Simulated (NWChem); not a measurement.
```csv
,SMILES,formula,geometry optimised at
A,C#C/C=N/C=C,C5H5N,B3LYP/6-31G* (spherical d)
B,C[O][InH][OH],CH5InO2,PBE-D3(BJ)/def2-SVP
C,[NH2][Hf]([F])=[S],HfNH2SF,PBE0/def2-SVP
D,CN[SiH2]C,C2H9NSi,B3LYP/6-31G* (spherical d)
```

Rank by dipole moment, lowest first, as NWChem gives it at B3LYP/def2-SVP; def2 core potentials past Kr. Flexible species stand in one conformer each, which need not be the lowest.

D (0.92 D), A (1.29 D), B (2.55 D), C (5.66 D)
